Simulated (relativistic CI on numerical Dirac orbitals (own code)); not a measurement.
# Sensitivity of the levels of Md LXX to α and to the nuclear radius

These numbers are calculated, not measured: Dirac-Coulomb-Breit CI, separate exchange-only KLI orbitals for each configuration, derivatives by finite differences, unscaled Slater integrals, QED left out (own radial code, finite nucleus).

CI space (outside the closed core [Ar] 3d10): 4s²4p², 4s²4p4d, 4s4p³, 4s²4d², 4p⁴, 4s²4p4f, 4s4p²4d, 4s²4f². Levels of other configurations are missing.

With x = (α/α₀)² − 1 an excitation energy changes as ω = ω₀ + qx; K = 2q/ω₀ is the relative enhancement. Terms are leading LS components, so labels can repeat. The field-shift factor is F = δν/δ⟨r²⟩ for the transition from the lowest level.

Lowest level 4s²4p² ³P0.

| Level | ω₀ (cm⁻¹) | q (cm⁻¹) | K | F (GHz/fm²) |
| --- | --- | --- | --- | --- |
| 4s²4p² ³P1 | 4163742 | 6.42e+06 | 3.08 | -5770 |
| 4s²4p² ¹D2 | 4215860 | 6.41e+06 | 3.04 | -5780 |
| 4s4p³ ³P°2 | 5627850 | 6.871e+06 | 2.44 | -36500 |
| 4s4p³ ¹P°1 | 5816257 | 6.84e+06 | 2.35 | -34700 |
| 4s²4p4d ³F°2 | 6219357 | 6.569e+06 | 2.11 | -5650 |
| 4s²4p4d ³D°1 | 6484459 | 6.604e+06 | 2.04 | -7640 |
| 4s²4p4d ³P°2 | 7174069 | 7.454e+06 | 2.08 | -5820 |
| 4s²4p4d ³F°3 | 7188110 | 7.462e+06 | 2.08 | -5500 |
| 4s4p²4d ³D1 | 7680562 | 7.043e+06 | 1.83 | -36700 |
| 4s4p²4d ³D2 | 7734679 | 7.052e+06 | 1.82 | -36700 |
| 4s²4p² ³P2 | 8421749 | 1.283e+07 | 3.05 | -11700 |
| 4s²4p² ¹S0 | 8539081 | 1.285e+07 | 3.01 | -11700 |
| 4s4p²4d ³D3 | 8596528 | 7.922e+06 | 1.84 | -36200 |

At this charge energies of transitions that change n are usually good to better than 1 %, and those within a shell (Δn = 0) to a few per cent.
